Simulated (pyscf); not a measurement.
## `[F][CH]([F])[O][Si]([F])([F])[F]`, singlet

Gas-phase minimum from PySCF at ωB97X-D3(BJ)/def2-SVP, one conformer. 

SMILES: F[Si](F)(OC(F)F)F
```xyz
9

F      0.9128     0.6428    -1.2827
C      0.3458     1.1781    -0.1908
F      1.1685     0.9319     0.8535
O     -0.8706     0.6036     0.0378
Si    -1.1509    -0.8488     0.7586
F     -0.0618    -1.9313     0.3340
F     -2.5962    -1.3251     0.2924
F     -1.1470    -0.7164     2.3466
H      0.2298     2.2647    -0.3250
```
Charge 0, spin multiplicity 1.

Bonded distances (Å): F1–C2 1.342, C2–F3 1.352, C2–O4 1.365, C2–H9 1.101, O4–Si5 1.645, Si5–F6 1.593, Si5–F7 1.592, Si5–F8 1.594. Angles (°): F1–C2–F3 107.4, F1–C2–O4 110.2, F1–C2–H9 109.8, F3–C2–O4 109.7, F3–C2–H9 109.8, O4–C2–H9 110.0, C2–O4–Si5 126.6, O4–Si5–F6 111.5, O4–Si5–F7 106.9, O4–Si5–F8 111.3, F6–Si5–F7 109.8, F6–Si5–F8 108.7, F7–Si5–F8 108.6.

Properties at ωB97X-D3(BJ)/def2-SVP:

| Quantity | Value |
|---|---|
| Harmonic wavenumbers, unscaled | 34, 45, 98, 224, 228, 337, 341, 372, 526, 553, 724, 771, 943, 1024, 1032, 1152, 1182, 1267, 1407, 1424, 3177 cm⁻¹ |
| Zero-point energy | 24.1 kcal/mol |
| Rotational symmetry number | 1 |
| Entropy of this conformer at 298 K and 1 atm, rigid rotor and harmonic oscillator, modes under 100 cm⁻¹ raised to 100 | 374.7 J/(mol K) |
| Dipole moment | 1.72 D |

Single-point totals, which compare only within one level:

| level | total energy (hartree) |
|---|---|
| ωB97X-D3(BJ)/def2-TZVP | -903.26158 |
| PBE/def2-TZVP | -902.44798 |
| r²SCAN/def2-TZVP | -902.91570 |
| B3LYP-D3(BJ)/def2-TZVP | -903.21983 |
| PBE0-D3(BJ)/def2-TZVP | -902.47882 |
| M06-2X/def2-TZVP | -902.97737 |
| ωB97M-D3(BJ)/def2-TZVP | -903.34991 |

The lowest mode is so soft that the shape along it may change with the basis. Soft torsions are taken as harmonic, which can shift the entropy by several J/(mol K).
